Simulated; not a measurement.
Consider the formal exchange of groups at the Si–C bond: `[SiH3]C1O[SiH2]O1` + `FCSS` → `FC([SiH3])SS` + `C1O[SiH2]O1`.

Computed with an electronic-structure code on PBE0-D4/def2-TZVP structures; ΔE is electronic, products minus reactants. CCSD(T)/CBS is the MP2 limit (def2-TZVPP, def2-QZVPP) plus CCSD(T) − MP2 in def2-TZVPP, frozen cores. DFT in def2-TZVPP. B3LYP here is the variant with VWN-RPA as its local correlation; programs differ in this. One conformer a species, not always the lowest.

```json
{"level": "r2SCAN-D4", "ΔE (kJ/mol)": "-7.0"}
{"level": "PBE0-D4", "ΔE (kJ/mol)": "-7.3"}
{"level": "B3LYP", "ΔE (kJ/mol)": "-1.6"}
{"level": "CCSD/def2-TZVPP", "ΔE (kJ/mol)": "-4.8"}
```

**Question.** What does CCSD(T)/CBS give? (Best estimate.)

**Answer.** The calculation gave: -6.6 kJ/mol. The listed levels differ from it by -0.4, -0.7, 5.0, 1.8 kJ/mol.

Largest T1 diagnostic among the species: 0.013.

In def2-TZVPP, CCSD(T) changes the Hartree–Fock value by −5.9 kJ/mol (the triples alone add −1.1 kJ/mol) and MP2 changes it by −7.8 kJ/mol. The D4 term adds −3.1 kJ/mol with B3LYP and −1.6 kJ/mol with PBE0; it sums over pairs of atoms, weighted by their polarisabilities, and B3LYP, whose exchange is more repulsive, gets the larger term.

CCSD(T)/CBS has its own doubt, a few kJ/mol and more with outer-core shells, so smaller differences from it don't rank the levels.

Wall-clock times of runs on species here (7 to 11 atoms): PBE0-D4/def2-TZVPP single point (4 runs), 2.1 to 3.5 s each; MP2/def2-QZVPP single point (4 runs), 12 to 21 s each; PBE0-D4/def2-TZVP relaxation (4 runs), 14 to 34 s each; CCSD(T)/def2-TZVPP single point (4 runs), 17 s to 2.6 min each. They ran on 2 to 4 threads of Arm Neoverse V2. The hosts were shared, so the times are rough. The program was a development build.
